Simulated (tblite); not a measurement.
C4H12FPSi2.
Numbering: `[F:1][C@@H:2]1[CH2:3][CH2:4][C@H:5]1[SiH2:6][PH:7][SiH3:8]` (hydrogens: H9 on C2; H10, H11 on C3; H12, H13 on C4; H14 on C5; H15, H16 on Si6; H17 on P7; H18, H19, H20 on Si8)

Geometry (GFN2-xTB, Å), atoms numbered from 1 in this order:
```xyz
20
C4H12FPSi2 angstrom
F     -0.7646    1.4424   -1.3129
C     -1.1676    0.2061   -0.8639
C     -2.6080    0.1479   -0.3520
C     -2.0998   -0.4945    0.9470
C     -0.6516   -0.1682    0.5315
Si     0.6542   -1.5439    0.6126
P      2.1236   -1.1497   -1.0173
Si     2.9668    0.8410   -0.4423
H     -0.9225   -0.5020   -1.6614
H     -3.3033   -0.4377   -0.9487
H     -3.0128    1.1467   -0.2040
H     -2.2965   -1.5631    0.9948
H     -2.4417   -0.0321    1.8700
H     -0.2994    0.7358    1.0311
H      1.2041   -1.5943    1.9742
H      0.0241   -2.8360    0.3124
H      3.1270   -1.9084   -0.4509
H      4.2511    0.9556   -1.1329
H      3.1901    0.9688    1.0031
H      2.0216    1.8543   -0.8935
```

Level: GFN2-xTB in tblite, geometry and Hessian alike; calculated harmonic values, unscaled, isolated species. This tight-binding method is rough: wavenumbers can miss measured ones by several per cent, in bad cases by 10 to 20. Modes of hydrogen on phosphorus and silicon can be 10 to 20 % off. One conformer, not necessarily the lowest.

Harmonic wavenumbers (cm⁻¹): 25.6, 42.8, 56.2, 74.4, 88.1, 114.5, 212.8, 237.0, 353.1, 423.4, 446.6, 452.5, 474.2, 508.2, 522.5, 553.8, 610.5, 640.4, 685.1, 735.0, 748.9, 758.8, 770.7, 784.9, 789.7, 818.0, 929.5, 989.6, 1026.4, 1046.0, 1063.6, 1095.5, 1118.3, 1178.5, 1192.4, 1221.7, 1230.5, 1246.4, 1268.6, 1314.2, 1460.2, 1489.2, 2195.9, 2210.3, 2214.8, 2262.1, 2312.4, 2342.1, 2931.6, 2968.0, 3005.3, 3018.7, 3022.1, 3029.4.

A = 1751, B = 740.1, C = 604.4 MHz; mass 166.020 u (most abundant isotopes); point group C1, symmetry number 1.

Zero-point energy?

Half the sum of the wavenumbers: 31156 cm⁻¹ = 89.08 kcal/mol.

Entropy at 400 K, 1 bar (ideal gas, RRHO, classical rotation)?

Translation 42.72, rotation 31.27, vibration 53.04: S = 127.0 cal/(mol K).

And Cp and H(400 K) − H(0)?

Cp = 56.67 cal/(mol K), of which vibrations give 48.72 (their classical limit is 54 R = 107.3); H(400 K) − H(0) = 13.40 kcal/mol without the zero-point energy, 10.22 from vibrations.

What must be added to the electronic energy to get the Gibbs energy at 400 K and 1 bar?

ZPE + [H(400 K) − H(0)] − T·S = 89.08 + 13.40 − 50.81 = 51.67 kcal/mol.

Blend soft modes into free rotors: weight 1/[1 + (100 cm⁻¹/ν̃)⁴] for the oscillator and the rest for a rotor with moment μB/(μ + B), μ = h/(8π²ν), B = 10⁻⁴⁴ kg m². What vibrational entropy results?

46.04 cal/(mol K) in place of 53.04, which changes −T·S at 400 K by +2.80 kcal/mol.

How do the functions run with temperature in this model?

```csv
T (K),S (cal/(mol K)),Cp (cal/(mol K)),H − H(0) (kcal/mol),G − H(0) (kcal/mol),ln q(vib)
150,87.9,27.0,2.81,-10.37,5.50
250,104.6,39.5,6.13,-20.01,8.93
298.15,112.0,45.5,8.17,-25.23,10.52
600,153.2,72.6,26.44,-65.51,20.09
900,185.7,87.3,50.61,-116.53,28.68
```

q(vib) and H(0) count from the zero-point level.

Hindered rotation and anharmonicity are outside this model. Other conformers, if any are populated, would add a mixing term that is left out. The structure is chiral; the term R ln 2 for an equal mix with its mirror image is left out.

Time: 1.8 s wall. Hardware: an Arm Neoverse N1 with one thread, no GPU (shared host). The figure is for the frequency step alone.
